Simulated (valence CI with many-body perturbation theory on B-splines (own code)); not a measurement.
Ra23+: calculated level list

Calculated by valence CI with perturbative core correlation (CI+MBPT): five valence electrons over a frozen Dirac-Fock core [Kr] 4d10 4f14, radial functions for each j: 11 s, 11 p, 10 d, 8 f, 5 g, 2 h, with the one-electron correlation potential Σ1 (screened to all orders), the two-electron term Σ2, the three-electron term Σ3, Breit, model QED; selected single and double excitations, second order for the rest, scaled by the run's own slope (own B-spline code, finite nucleus).

No measured levels were compared; by estimate levels hold to about 250 cm⁻¹ or 0.2 % of their energy and the worst to 1 %, as in measured heavy ions of charge 2 to 7; those with d or f electrons hold less well. The list stops below the first excitations out of the core.

Levels 1 to 8 of 8, with energies above the lowest level, (5s^2 5p1/2^2 5p3/2) J=3/2. "Leading %" is the weight of the configuration and term that name the level; weights of strongly mixed levels are sums over their largest components and can fall short. In the jj column 3d3/2^4 stands for four electrons in 3d with j = 3/2. Lifetimes count E1, E2, E3, M1 and M2 decay at the calculated energies, and are blank where another channel may lead or the interval is too uncertain; long ones can be off by a factor of two.

```csv
No.,Configuration,Term,J,E (eV),Leading %,g,Lifetime,Leading jj
1,5s2.5p3,2P°,3/2,0.00,46,1.369,,5s^2 5p1/2^2 5p3/2 (99 %)
2,5s2.5p3,4S°,3/2,46.02,54,1.457,1.02 μs,5s^2 5p1/2 5p3/2^2 (99 %)
3,5s2.5p3,2D°,5/2,49.02,99,1.198,3.87 μs,5s^2 5p1/2 5p3/2^2 (99 %)
4,5s2.5p3,2P°,1/2,52.84,99,0.663,1.40 μs,5s^2 5p1/2 5p3/2^2 (99 %)
5,5s2.5p2.5d,2D,3/2,90.61,37,0.796,124 ps,5s^2 5p1/2^2 5d3/2 (96 %)
6,5s2.5p3,2P°,3/2,99.45,52,1.305,486 ns,5s^2 5p3/2^3 (98 %)
7,5s.5p4,4P,5/2,99.93,33,1.356,34.8 ps,5s^2 5p1/2^2 5d5/2 (52 %)
8,5s.5p4,4P,5/2,106.94,38,1.334,5.27 ps,5s 5p1/2^2 5p3/2^2 (51 %)
```

The ionisation energy to 5s2.5p2 3P_0 of the next ion comes out as 640.7 eV (NIST: 660 ± 30 eV (theoretical)). All 8 levels together are meant to be complete up to 109.81 eV.

Timing: the calculation behind this took 1.9 min of wall time on one thread of Arm Neoverse V2. The host was shared with other jobs, which can slow a run.
